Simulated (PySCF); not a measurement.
# Trend along the fifth-period p block: MAt molecules

MP2 with double-zeta basis sets in PySCF, for the lowest determinant that a PBE0 search found; no spin–orbit coupling. De refers to high-spin ground-configuration atoms.

```csv
M,basis,"reference, frozen orbitals",state (unpaired electrons),Re (Å),ωe (cm⁻¹),De (eV)
In,def2-SVP,"RHF, 8",singlet (closed shell),2.878,157,3.26
Sn,def2-SVP,"UHF, 8",doublet (π ↑),2.837,171,2.48
Sb,def2-SVP,"UHF, 8",triplet (π ↑↑),2.826,180,1.61
I,cc-pVDZ-PP,"RHF, 8",singlet (closed shell),2.807,187,1.46
```

The shortest bond is that of AtI (2.807 Å), the longest that of InAt (2.878 Å).

The rows differ in basis set, which adds steps of its own.

The state changes along the series, so neighbouring rows are not always alike in their bonding.

Correlated steps freeze 8 core orbitals. Correlated levels converge slowly with the basis: in double zeta they bind strong bonds too weakly, by up to about 1 eV, and carry superposition errors of some tenths. Spin–orbit coupling is left out, which matters for elements this heavy, above all for dissociation energies. Where the molecule has an RHF reference, its open-shell atoms are computed with UHF. States were picked by a PBE0 search and need not be the measured ground states.
